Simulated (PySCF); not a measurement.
Isomers of C2H6OSi. All species are isolated molecules in the gas phase. One relaxed conformer stands for each flexible species; it need not be the lowest. Strings in code marks are SMILES.

The HOMO from two functionals at the same geometries (B3LYP-D3(BJ)/def2-TZVP), both in PySCF: PBE-D3(BJ)/def2-TZVP and B3LYP-D3(BJ)/def2-TZVP. B3LYP has the VWN-RPA correlation part, as in Gaussian. 

```
species                             B3LYP-D3(BJ)/def2-TZVP (eV)
----------------------------------  ---------------------------
`COC=[SiH2]` (C–O–C–Si torsion 0°)                        -5.52
`C[C@@H]1O[SiH2]1`                                        -7.16
`C=[Si](C)O` (C–Si–O–H torsion 0°)                        -5.65
`C[Si@@H]1CO1`                                            -7.20
```

Q: What does PBE-D3(BJ)/def2-TZVP give for each?

A: 
- `COC=[SiH2]` (C–O–C–Si torsion 0°): -4.78
- `C[C@@H]1O[SiH2]1`: -6.14
- `C=[Si](C)O` (C–Si–O–H torsion 0°): -4.82
- `C[Si@@H]1CO1`: -6.14
Over these rows, drawn at random from the members with no instability flagged (it was tested for open shells, ions and some series alone), PBE minus B3LYP-D3(BJ): mean +0.91 eV, from +0.74 eV to +1.06 eV.
